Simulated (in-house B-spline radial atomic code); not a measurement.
The outermost shell (largest non-relativistic mean radius) with and without relativity; Dirac values are averaged over j. Computed with a B-spline radial code for spherical atoms: non-relativistic Hartree-Fock and Dirac-Hartree-Fock, averages of the configuration (point nuclei without relativity, finite nuclei with it).

```tsv
ion	configuration	outermost shell	radius non-relativistic (bohr)	radius Dirac (bohr)	radius change (%)	level non-relativistic (eV)	level Dirac (eV)	spin-orbit splitting (eV)
Ni4+	[Ar] 3d6	3d	0.83078	0.83359	0.33808	-81.276	-80.811	0.29928
Ge4+	[Ar] 3d10	3d	0.70783	0.71032	0.35203	-93.033	-92.397	0.65869
Nb4+	[Kr] 4d1	?	?	?	?	?	?	?
Sb4+	[Kr] 4d10 5s1	5s	2.0635	1.9941	-3.3615	-51.690	-53.587	-
Os4+	[Xe] 4f14 5d4	5d	1.514	1.5337	1.3045	-56.011	-54.553	1.2944
Np4+	[Rn] 5f3	?	?	?	?	?	?	?
Am4+	[Rn] 5f5	6p	1.7195	1.6259	-5.4432	-65.167	-69.309	13.272
Bh4+	[Rn] 5f14 6d3	6d	1.7771	1.8218	2.5164	-49.733	-47.314	1.9514
```

Q: Fill in the row of Nb4+.

A: outermost shell: 4d; radius non-relativistic (bohr): 1.6013; radius Dirac (bohr): 1.6147; radius change (%): 0.84057; level non-relativistic (eV): -50.367; level Dirac (eV): -49.782; spin-orbit splitting (eV): 0.22621.

Q: Fill in the row of Np4+.

A: outermost shell: 6p; radius non-relativistic (bohr): 1.7752; radius Dirac (bohr): 1.6899; radius change (%): -4.8048; level non-relativistic (eV): -63.005; level Dirac (eV): -66.298; spin-orbit splitting (eV): 11.517.

Run times: 16 timed runs behind this needed 0.05 to 2.2 s of wall time each (median 0.58 s), on one thread (processor not recorded).
